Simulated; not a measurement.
`C=C(Cl)[SeH]` + `CBOC` → `COB(C)[SeH]` + `C=CCl`  (formal exchange of groups at the Se–C bond)

Computed with an electronic-structure code on PBE0-D4/def2-TZVP structures; ΔE is electronic, products minus reactants. CCSD(T)/CBS adds triple-zeta CCSD(T) − MP2 to the extrapolated MP2 energy (def2 sets, frozen cores). This one scheme is used for every species. Functionals use def2-TZVPP. For Se outer-core shells are correlated without core-valence functions, which leaves a few kJ/mol of doubt a bond. Scalar relativity is left out up to krypton. One conformer a species, not always the lowest.

```
       species  PBE-D4 energy (Eh)
`C=C(Cl)[SeH]`         -2939.13810
        `CBOC`          -180.37085
 `COB(C)[SeH]`         -2581.60913
       `C=CCl`          -537.94147
```

(1) Work out ΔE.

Largest T1 diagnostic among the species: 0.012.

Results:

(1) ΔE = (-2581.60913) + (-537.94147) − (-2939.13810) − (-180.37085) = -0.04165 Eh = -109.4 kJ/mol. CCSD(T)/CBS gives -115.4 kJ/mol.

From PBE to PBE0 (25 % exact exchange), in def2-TZVPP and without D4, ΔE moves by −5.1 kJ/mol.

Wall-clock times of runs on species here (6 to 12 atoms): PBE-D4/def2-TZVPP single point (4 runs), 0.55 to 3.6 s each; PBE0-D4/def2-TZVP vibrational analysis (3 runs), 15 s to 2.5 min each. They ran on 2 to 4 threads of various Arm Neoverse and Intel Xeon processors (where recorded). Some hosts were shared, and the program was a development build.
